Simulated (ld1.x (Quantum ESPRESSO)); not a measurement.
americium TM: all-electron and pseudo phase curves

```
Element                 : americium
Generator               : ld1.x (Quantum ESPRESSO) 7.5
Type                    : norm-conserving Troullier–Martins (Kleinman–Bylander form)
Functional              : LDA (PZ)
Relativity              : scalar-relativistic
Frozen core             : [Xe] 4f14 5d10 5f6
Valence charge          : 11
Reference configuration : 6s2 6p6 6d1 7s1 7p0 (charge +1)
Partial waves           : 6s (bound): rc 1.40 bohr; 6p (bound): rc 2.35 bohr; 6d (bound): rc 4.10 bohr
Local potential         : all-electron potential smoothed inside 1.90 bohr (lloc = -1)
Core correction         : none
```

Occupied shells without a wave of their own: 7s. They enter only through the test configuration that unscreens the potential.

The phase is arctan(r·u′/u) with u = r·R(r), unwrapped; energies in Ry, scanned from -6 to 5 Ry. A pole is an energy at which the radial function vanishes at the test radius. The pseudo phase is shifted by a multiple of π to meet the all-electron one at the reference energy, and phase errors are pseudo minus all-electron; the curves can meet again beyond the range given. Levels narrower than the energy grid can be missing from the lists of poles.

Problem. For each channel, where are the poles, and over which energies does the pseudopotential scatter like the atom?

Solution.

```csv
channel,radius (bohr),reference energy (Ry),"poles, all-electron","poles, pseudo",unbroken range about the reference energy with phases within 0.05 rad,phase error 1 Ry above the reference energy (rad)
s,4.44,-4.46,"-0.36, 2.64","-0.36, 2.58, 4.75",below 0.9,+0.000
p,4.44,-2.34,"-2.34, 0.44, 3.77","-2.34, 0.37, 2.97",below -0.5,-0.000
d,4.44,-0.60,"-0.45, 1.78","-0.45, 1.82",below 0.5,+0.034
```

Phases in the s channel:

```tsv
E (Ry)	all-electron	pseudo
-6.00	1.472	1.472
-5.74	1.469	1.469
-5.48	1.467	1.467
-5.22	1.464	1.464
-4.96	1.460	1.460
-4.70	1.456	1.456
-4.44	1.455	1.455
-4.18	1.448	1.448
-3.92	1.443	1.443
-3.66	1.437	1.437
-3.40	1.430	1.430
-3.14	1.423	1.423
-2.88	1.413	1.413
-2.62	1.401	1.401
-2.36	1.387	1.387
-2.10	1.367	1.367
-1.84	1.339	1.339
-1.58	1.295	1.295
-1.32	1.208	1.208
-1.06	0.940	0.940
-0.80	-0.711	-0.711
-0.54	-1.446	-1.447
-0.28	-1.604	-1.605
-0.02	-1.693	-1.693
0.24	-1.779	-1.780
0.50	-1.911	-1.915
0.76	-2.246	-2.263
1.02	-3.461	-3.514
1.28	-4.275	-4.291
1.54	-4.491	-4.499
1.80	-4.585	-4.591
2.06	-4.639	-4.644
2.32	-4.677	-4.682
2.58	-4.707	-4.713
2.84	-4.732	-4.740
3.10	-4.758	-4.769
3.36	-4.785	-4.803
3.62	-4.818	-4.855
3.88	-4.864	-4.967
4.14	-4.942	-5.651
4.40	-5.123	-7.599
4.66	-5.885	-7.813
4.92	-7.263	-7.924
```

Cost: the run behind this took 3.3 s on one thread (processor not recorded).
